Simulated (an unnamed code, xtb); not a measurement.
# Two structures of C4H8AlB

We compare a, `B[CH2][Al]([CH3])[C]#C`, a singlet, with b, a singlet given by its coordinates. Both are isolated molecules in the gas phase, relaxed with B3LYP-D3(BJ)/def2-SVP; the shapes shown needn't be the lowest conformers.

a (Å):

```tsv
atom	x (Å)	y (Å)	z (Å)
C	-2.1001	0.3330	2.2021
C	1.0669	1.4926	1.4811
C	0.1827	-1.6716	0.8379
C	0.4697	-2.7897	0.4352
Al	-0.2711	0.0773	1.4697
B	-2.8735	0.8688	1.0114
H	-2.8721	2.0528	0.7538
H	-3.4200	0.1178	0.2354
H	-2.3689	-0.6745	2.5580
H	-1.9127	1.0459	3.0234
H	0.6482	2.4768	1.7453
H	1.8710	1.2636	2.2033
H	1.5542	1.5801	0.4944
H	0.7211	-3.7731	0.0796
```

b (Å):

```yaml
atoms:
  - { symbol: C, position_ang: [-1.5932, 0.3530, -0.1630] }
  - { symbol: C, position_ang: [-1.2251, -0.5914, 0.7906] }
  - { symbol: C, position_ang: [-0.5074, -1.5244, 1.2315] }
  - { symbol: C, position_ang: [1.8328, 0.2937, -0.5800] }
  - { symbol: Al, position_ang: [0.2606, -0.8610, -0.6910] }
  - { symbol: B, position_ang: [-2.5359, 0.0128, -1.3114] }
  - { symbol: H, position_ang: [-2.9695, -1.1059, -1.4275] }
  - { symbol: H, position_ang: [-2.8221, 0.8615, -2.1195] }
  - { symbol: H, position_ang: [-1.2915, 1.3888, 0.0429] }
  - { symbol: H, position_ang: [-0.3389, -2.2897, 1.9764] }
  - { symbol: H, position_ang: [-0.0812, -1.9437, -1.7842] }
  - { symbol: H, position_ang: [2.7584, -0.3006, -0.4929] }
  - { symbol: H, position_ang: [1.7853, 0.9645, 0.2934] }
  - { symbol: H, position_ang: [1.9356, 0.9212, -1.4816] }
```

Close contacts (Å): C1–C2 1.39, C1–Al5 2.28, C1–B6 1.52, C2–C3 1.26, C2–Al5 2.12, C3–Al5 2.17, C4–Al5 1.95, C1–H9 1.10, C3–H10 1.08, C4–H12 1.10, C4–H13 1.10, C4–H14 1.10, Al5–H11 1.58, B6–H7 1.21, B6–H8 1.21.

Task: Estimate E(b) − E(a) at the level CCSD(T)/def2-SVP + ΔMP2/def2-TZVPP.

Result: Calculated at CCSD(T)/def2-SVP + ΔMP2/def2-TZVPP: E(b) − E(a) = +43.7 kJ/mol, so structure a lies lower.

How the difference moves with the method:

| level | geometry | E(b) − E(a) (kJ/mol) | departure from the last row (kJ/mol) | job, with rough time for the two |
| --- | --- | --- | --- | --- |
| B3LYP-D3(BJ)/def2-SVP | B3LYP-D3(BJ)/def2-SVP | +27.9 | −15.8 | optimisation, 96 s |
| HF/def2-SVP | B3LYP-D3(BJ)/def2-SVP | +67.8 | +24.1 | part of the CCSD(T) run |
| MP2/def2-SVP | B3LYP-D3(BJ)/def2-SVP | +36.8 | −6.8 | part of the CCSD(T) run |
| CCSD(T)/def2-SVP | B3LYP-D3(BJ)/def2-SVP | +38.6 | −5.1 | single point |
| CCSD(T)/def2-SVP + ΔMP2/def2-TZVPP | B3LYP-D3(BJ)/def2-SVP | +43.7 |  | single point, 35 s |

The levels shown agree on the order. The largest departure from CCSD(T)/def2-SVP + ΔMP2/def2-TZVPP is that of HF/def2-SVP, 24.1 kJ/mol. Levels run at GFN2-xTB geometries aren't shown. The last row adds to CCSD(T) the change of the MP2 difference between the two basis sets, here +5.1 kJ/mol.

With thermal terms from frequencies at re-optimised GFN2-xTB minima (ideal gas, soft modes damped towards free rotors, one conformer each, 298.15 K, 1 atm): the zero-point term adds −4.9 kJ/mol; ΔH is +36.8 and ΔG +42.1 kJ/mol.

The correlated steps freeze 10 core orbitals. Codes used: unnamed code, xtb 6.7.1; the last row on 2 threads of Intel(R) Xeon(R) 6975P-C (Granite Rapids) on a shared host.

Wall time of the runs with 14 atoms in the input: unnamed code (10 runs), 0.18 to 62 s each. They ran on 2 threads of Intel Xeon 6975P-C (Granite Rapids). Each time covers all that its run computed. The machines were shared, so the times are rough. The unnamed code was a development build.
